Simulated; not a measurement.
Reactions of CH₆FNO₂Si, SMILES `NCO[SiH](O)F`.

Gas-phase electronic energies from the program, PBE0-D4/def2-TZVP geometries. CCSD(T)/CBS adds triple-zeta CCSD(T) − MP2 to the extrapolated MP2 energy (def2 sets, frozen cores). This one scheme is used for every species. Double bonds are as drawn, so ΔE can hold a change between cis and trans. Functionals use def2-TZVPP. Elements past krypton have def2 core potentials. For In, Sb, Se, Sn outer-core shells are correlated without core-valence functions, which leaves a few kJ/mol of doubt a bond. Scalar relativity is left out up to krypton. One conformer a species, not always the lowest.

```tsv
reaction	ωB97X-V (kcal/mol)	CCSD(T)/CBS(def2) (kcal/mol)
`NCO[SiH](O)F` + `[NH2][SnH3]` → `N[CH2][SnH2][NH2]` + `O[SiH](O)F`	-5.6	-9.4
`NCO[SiH](O)F` + `O[SiH2]N[SiH2]Cl` → `O[SiH2]N[SiH](O)F` + `NCO[SiH2]Cl`	0.2	0.4
`NCO[SiH](O)F` + `[SiH3]CC=[Se]` → `O[SiH](F)C[SiH3]` + `NCOC=[Se]`	16.8	19.8
`NCO[SiH](O)F` + `O[SiH2]/C=C/[SiH3]` → `O[SiH2]/C=C\[SiH](O)F` + `NCO[SiH3]`	3.2	3.9
`NCO[SiH](O)F` + `[OH][SbH2]` → `NC[O][SbH2]` + `O[SiH](O)F`	-2.2	-2.9
`NCO[SiH](O)F` + `CN([SiH3])[SiH2]Cl` → `CN([SiH2]Cl)[SiH](O)F` + `NCO[SiH3]`	2.0	2.2
`NCO[SiH](O)F` + `[SeH][InH2]` → `O[SiH](F)[SeH]` + `NC[O][InH2]`	31.9	31.5
`NCO[SiH](O)F` + `[SiH3][SiH2]Cl` → `O[SiH](F)[SiH2]Cl` + `NCO[SiH3]`	10.5	11.1
`NCO[SiH](O)F` + `O[SiH](F)C[SiH3]` → `O[Si@H](F)[Si@H](O)F` + `NCOC[SiH3]`	61.4	64.5
```

Largest T1 diagnostic: 0.016, for `NC[O][InH2]`.

Wall-clock times of runs on species here (5 to 14 atoms): PBE0-D4/def2-TZVPP single point (24 runs), 1.1 to 14 s each on 2 to 4 threads, plus one NVIDIA H100 GPU for 3 of the runs; CCSD(T)/def2-TZVPP single point (24 runs), 2.9 s to 7.4 min each on 2 to 4 threads, plus one NVIDIA H100 GPU for 4 of the runs. They ran on various AMD EPYC, Arm Neoverse and Intel Xeon processors (where recorded). Some hosts and some GPUs were shared with other jobs. The program was a development build.
